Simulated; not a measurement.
Results of a calculation; reference values are marked as such.
Species: Rn I. Configuration: [Hg] 6p4 7s2 (not the ground configuration). Level of theory: Dirac Kohn-Sham, PBE, spin-unpolarised, spherical densities, point nucleus; open shells fill j = l - 1/2 first (a radial shooting solver on a logarithmic mesh with Libxc functionals).

Normalised radial functions P(r) = r R(r) (large component), r in bohr:

r           5p3/2    7s1/2
0.001317   0.0036   0.0181
0.001546   0.0049   0.0200
0.001814   0.0065   0.0220
0.002146   0.0088   0.0241
0.002518   0.0117   0.0262
0.002955   0.0156   0.0283
0.003468   0.0207   0.0302
0.004102   0.0276   0.0319
0.004814   0.0363   0.0331
0.005649   0.0474   0.0337
0.006683   0.0622   0.0333
0.007842   0.0800   0.0319
0.009203   0.1020   0.0291
0.01089    0.1299   0.0243
0.01278    0.1613   0.0177
0.01499    0.1970   0.0092
0.01774    0.2379  -0.0018
0.02081    0.2775  -0.0137
0.02442    0.3137  -0.0262
0.02889    0.3418  -0.0385
0.0339     0.3510  -0.0474
0.03979    0.3338  -0.0512
0.04707    0.2778  -0.0475
0.05523    0.1820  -0.0349
0.06481    0.0454  -0.0135
0.07667   -0.1296   0.0159
0.08998   -0.3001   0.0447
0.1056    -0.4350   0.0663
0.1239    -0.4889   0.0720
0.1466    -0.4164   0.0541
0.172     -0.2117   0.0148
0.2019     0.0931  -0.0365
0.2388     0.4335  -0.0840
0.2802     0.6623  -0.1018
0.3288     0.6947  -0.0793
0.389      0.4672  -0.0145
0.4565     0.0409   0.0651
0.5357    -0.4746   0.1300
0.6337    -0.9514   0.1489
0.7436    -1.2179   0.1047
0.8727    -1.2500   0.0090
1.032     -1.0698  -0.1129
1.211     -0.7896  -0.2070
1.422     -0.5033  -0.2444
1.682     -0.2670  -0.2038
1.973     -0.1238  -0.0935
2.316     -0.0481   0.0630
2.74      -0.0143   0.2392
3.215     -0.0036   0.3825
3.773     -0.0007   0.4775
4.427     -0.0001   0.5124
5.237     0.0000   0.4813
6.146     0.0000   0.3985
7.212     0.0000   0.2905
8.532     0.0000   0.1824
10.01     0.0000   0.1021
11.75     0.0000   0.0489
13.9      0.0000   0.0186
16.31     0.0000   0.0061

5p3/2: eigenvalue -126.62 eV, 3 radial nodes at r = 0.0679, 0.193, 0.463 bohr, <r> = 0.895 bohr, 90 % of the charge inside 1.28 bohr. 7s1/2: eigenvalue -3.073 eV, 6 radial nodes at r = 0.0173, 0.0702, 0.180, 0.401, 0.884, 2.18 bohr, <r> = 5.09 bohr, 90 % of the charge inside 7.40 bohr.

Cost: the calculation behind this took 0.27 s (wall time) on one thread (processor not recorded).
